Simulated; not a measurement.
Here is a job for the program.
Input:
```yaml
crystal:
  periodic: [false, false, false]
  atoms:
    - {symbol: I, position_ang: [0.00000000, 0.00000000, 0.00000000]}
basis:
  gaussian:
    orbitals: def2-SV_P_.json
hamiltonian:
  xc: blyp
total_charge: -1
```
The basis file holds def2-SV(P) in the JSON format of the Basis Set Exchange.

What does this run give for the number of basis functions, total energy?


number of basis functions: 26
total energy: -297.7146 Eh

The total energy covers only the 26 outer electrons of iodide, since def2 basis sets replace iodine's inner core by an effective core potential. def2-SV(P) has no diffuse functions, which anions need for accurate energies.
